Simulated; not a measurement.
A set of 12 reactions (substitution), with CCSD(T)/CBS values in kJ/mol:

```csv
reaction,ΔE
`O=C(/C=C/O)C(F)(F)F` + `OBF` → `FBOC(F)(F)F` + `O=C/C=C\O`,-14.6
`C#CC#CC` + `N=C[SiH3]` → `C/N=C\[SiH3]` + `C#CC#C`,45.0
`CC(=O)C(C(C)=O)C(C)C` + `NC[SiH2]O` → `CO[SiH2]CN` + `CCC(C(C)=O)C(C)=O`,66.6
`NC(F)[TeH]` + `OCF` → `NC(F)OCF` + H₂Te,-22.7
`O=CC[SiH2]O` + H₂S → `O[SiH2]CS` + `C=O`,53.5
`[CH3][GaH][BH]CO` + `N[SiH2]F` → `OCN[SiH2]F` + `[BH2][GaH][CH3]`,61.3
`CO[SiH](C#N)OC` + `BCO` → `BCOC#N` + `CO[SiH2]OC`,116.3
`C=[C](F)[InH][CH3]` + `O[SiH](O)Br` → `CO[SiH](O)Br` + `C=[C](F)[InH2]`,84.6
`COCF` + `N[SiH2]F` → `FCN[SiH2]F` + CH₃OH,7.9
`C[Se][Hf]([Cl])([Cl])[Cl]` + `[O]=[V]([OH])([OH])[F]` → `C[O][V](=[O])([OH])[F]` + `[Cl][Hf]([Cl])([Cl])[SeH]`,33.5
`C[S][Sn][Cl]` + `C=C(O)O` → `C=C(O)OC` + `[SH][Sn][Cl]`,26.8
`CC[CH2][SnH3]` + `Sc1ccccc1` → `CCSc1ccccc1` + `[CH3][SnH3]`,-10.1
```

Program: an electronic-structure code. Geometries: PBE0-D4/def2-TZVP. ΔE: electronic, gas phase. CBS: MP2 limit from def2 TZ/QZ plus the TZ coupled-cluster correction, frozen cores. This one scheme is used for every species. Double bonds are as drawn, so ΔE can hold a change between cis and trans. DFT in def2-TZVPP. B3LYP here is the variant with VWN-RPA as its local correlation; programs differ in this. Elements past krypton have def2 core potentials. For Br, Ga, Hf, In, Se, Sn, Te, V outer-core shells are correlated without core-valence functions, which leaves a few kJ/mol of doubt a bond. Scalar relativity is left out up to krypton. Each species was taken in one conformer, which may not be the lowest. Close contacts that the SMILES don't draw, and that count in the energies: O···Ga 2.46 Å in `[CH3][GaH][BH]CO`; O···B 1.68 Å in `BCO`.

(1) Give the mean, mean absolute and largest difference (level minus CCSD(T)/CBS, kJ/mol) for: PBE-D4, r2SCAN-D4, PBE0-D4, B3LYP-D4, ωB97X-V, ωB97M-V, PBE, r2SCAN, B3LYP, HF/def2-TZVPP, SCS-MP2/def2-TZVPP, HF/def2-QZVPP, MP2/CBS(def2), CCSD/CBS(def2). (Estimate.)

The largest T1 diagnostic in the set is 0.032, for `[O]=[V]([OH])([OH])[F]` (customary mark 0.02).

CCSD(T)/CBS is a level of theory with its own doubt, and the functionals carry their triple-zeta basis error, so these figures describe this set and don't rank the functionals.

Answers

(1) Computed: 
| level | mean | mean absolute | largest |
| --- | --- | --- | --- |
| PBE-D4 | -2.5 | 4.9 | -16.6 |
| r2SCAN-D4 | -2.4 | 5.3 | -12.5 |
| PBE0-D4 | -2.9 | 4.5 | -15.7 |
| B3LYP-D4 | -5.2 | 6.0 | -21.5 |
| ωB97X-V | -5.1 | 6.5 | -15.1 |
| ωB97M-V | -2.2 | 3.8 | -10.9 |
| PBE | -2.8 | 5.4 | -18.5 |
| r2SCAN | -2.4 | 5.5 | -13.0 |
| B3LYP | -5.8 | 8.4 | -24.6 |
| HF/def2-TZVPP | -12.0 | 16.4 | -40.7 |
| SCS-MP2/def2-TZVPP | -1.2 | 2.3 | -5.3 |
| HF/def2-QZVPP | -12.2 | 16.5 | -40.9 |
| MP2/CBS(def2) | 3.8 | 4.7 | 9.8 |
| CCSD/CBS(def2) | -0.8 | 2.0 | -4.2 |

Wall times of runs on species here (3 to 24 atoms): PBE-D4/def2-TZVPP single point (47 runs), 0.2 to 33 s each on 2 to 5 threads, plus one NVIDIA H100 GPU for 8 of the runs; wB97X-V/def2-TZVPP single point (47 runs), 0.45 s to 2.6 min each on 2 to 5 threads, plus one NVIDIA H100 GPU for 8 of the runs; MP2/def2-QZVPP single point (39 runs), 4.2 to 92 s each on 2 to 5 threads, plus one NVIDIA H100 GPU for 10 of the runs; PBE0-D4/def2-TZVP vibrational analysis (34 runs), 1.5 s to 4.8 min each on 2 to 4 threads, plus one NVIDIA H100 GPU for 3 of the runs. They ran on various AMD EPYC, Arm Neoverse and Intel Xeon processors (where recorded). Some hosts and some GPUs were shared, and the program was a development build.
